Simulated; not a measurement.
All-electron atom: Np27+ in [Kr] 4d10 4f14 5s2 5p4. All-electron calculation, scalar-relativistic Kohn-Sham, LDA (Slater exchange, VWN5 correlation), spin-polarised, spherical densities, finite nucleus; open shells are filled with parallel spins first (spin-orbit coupling, left out, can overturn this in heavy ions); Fermi nuclear charge, rms radius 5.7436 fm. Program: a radial shooting solver on a logarithmic mesh with Libxc functionals.

Unscreened Slater integrals over Kohn-Sham orbitals (cm^-1). They are taken over the spin-up orbitals. Empty in this configuration: 5d.

integral    value
F0(5p,5p)  294850
F2(5p,5p)  159080
F0(5p,5s)  306590
G1(5p,5s)  204530
F0(5p,4f)  359490
F2(5p,4f)  119080
G2(5p,4f)   36768
G4(5p,4f)   34438
F0(5p,5d)  282790
F2(5p,5d)  149930
G1(5p,5d)  188910
G3(5p,5d)  120720
F0(5s,5s)  320740
F0(5s,4f)  384280
G3(5s,4f)   45213
F0(5s,5d)  292600
G2(5s,5d)  138400
F0(4f,4f)  588670
F2(4f,4f)  306060
F4(4f,4f)  198220
F6(4f,4f)  144530
F0(4f,5d)  338610
F2(4f,5d)  104400
F4(4f,5d)   53513
G1(4f,5d)   30580
G3(4f,5d)   32920
G5(4f,5d)   27875
F0(5d,5d)  272590
F2(5d,5d)  144750
F4(5d,5d)  100420

Derived for the open shells (J is the average intra-shell exchange parameter used in DFT+U). 5p: J = F2/5 = 31820 cm^-1.

Cost: the run behind this needed 0.27 s of wall time on one thread (processor not recorded).
